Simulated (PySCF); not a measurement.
# C6H4NO2: g tensor and hyperfine couplings

Compound: C6H4NO2 (doublet state).
Cartesian coordinates in Å at the GFN2-xTB level; atoms count from 1:
```xyz
13
C6H4NO2 angstrom
N      2.8750   -1.9591    0.0389
C      2.3139   -0.9687    0.2254
C      1.6387    0.2190    0.4471
C      0.2753    0.3433    0.2355
C     -0.4957    1.4687    0.4183
O     -1.7982    1.2761    0.1244
C     -1.9930   -0.0201   -0.2841
O     -3.0640   -0.4353   -0.6003
C     -0.6550   -0.7331   -0.2435
H      2.2122    1.0650    0.7947
H     -0.2175    2.4507    0.7511
H     -0.3959   -1.1145   -1.2332
H     -0.7004   -1.5916    0.4296
```

The hyperfine couplings belong to this conformer and change with its torsions.

The species is `N#C[CH]C1=COC(=O)C1` [radical].

Computed with PySCF, UKS B3LYP, pcH-1 on C H N O, non-relativistic, mean-field spin-orbit, GIAO. Geometry: GFN2-xTB, one conformer, isolated molecule. The geometry wasn't refined by DFT: couplings that depend on bond lengths, twists or pyramidal angles can differ widely from those at the functional's own minimum. No stability test was run, so a lower SCF solution isn't excluded. ⟨S²⟩ is 0.776 where a pure state has 0.75.

| Property | Result |
| --- | --- |
| g1, g2, g3 | 2.00216, 2.00331, 2.00395 |
| g_iso | 2.00314 |
| Form of g | rhombic: the two nearest values differ by 36 % of g3 − g1 |
| ⟨S²⟩ | 0.7764 (exact 0.7500) |
| HOMO–LUMO gap, α and β orbitals | 4.83, 4.55 eV |

Isotropic coupling and dipolar principal values T1 to T3, in MHz:

```
atom  isotope  a_iso     T1     T2    T3  Mulliken spin population
  N1      14N    5.9  -12.1   -9.3  21.4                      0.25
  C2      13C  -40.9  -13.5   -1.0  14.5                     -0.14
  C3      13C   46.8  -44.3  -43.3  87.6                      0.55
  C4      13C  -41.8  -22.5    8.6  13.9                     -0.20
  C5      13C   46.1  -43.8  -43.3  87.1                      0.50
  O6      17O  -10.8  -34.4   16.5  17.9                      0.06
  C7      13C   -3.0   -1.0   -0.6   1.6                      0.00
  O8      17O   -1.9   -8.9    4.2   4.7                      0.03
  C9      13C    3.9   -1.2    0.1   1.1                      0.01
 H10       1H  -36.6  -17.9   -1.9  19.8                     -0.02
 H11       1H  -36.5  -18.8   -1.8  20.6                     -0.02
 H12       1H  -15.4   -1.9    0.2   1.8                     -0.01
 H13       1H  -15.4   -1.9    0.2   1.8                     -0.01
```

Largest spin populations (Mulliken): C3 (+0.55), C5 (+0.50), N1 (+0.25) and C4 (-0.20). Three atoms exceed +0.15. The positive populations add up to 1.40 and the negative ones to -0.40, together 2S = 1. The angles at C3 add up to 360.0°, so it is planar.

The SMILES `N#C[CH]C1=COC(=O)C1` draws the unpaired electron on C3, whose computed spin population is only +0.55.

Axes: g2 points within 13° of the C3–C4 bond and g3 points within 1° of the C5–H11 bond.

Under fast tumbling the dipolar parts average out, and these isotropic splittings remain: 1 × 1H (H10, I = 1/2, 2 lines) with 1.30 mT, 1 × 1H (H11, I = 1/2, 2 lines) with 1.30 mT, 2 × 1H (H12/H13, I = 1/2, 3 lines) with 0.55 mT and 1 × 14N (N1, I = 1, 3 lines) with 0.21 mT.

The 17O coupling of O6 (-10.8 MHz) shows only in satellite lines or after enrichment, since that isotope makes up about 0.038 % of natural oxygen.

The 13C coupling of C3 (46.8 MHz) shows only in satellite lines or after enrichment, since that isotope makes up about 1.07 % of natural carbon.

The PySCF run behind this (13 atoms in its input) needed 58 s on one thread of Arm Neoverse V2, with a peak memory of 0.97 GiB. The host was shared, so the time is rough.
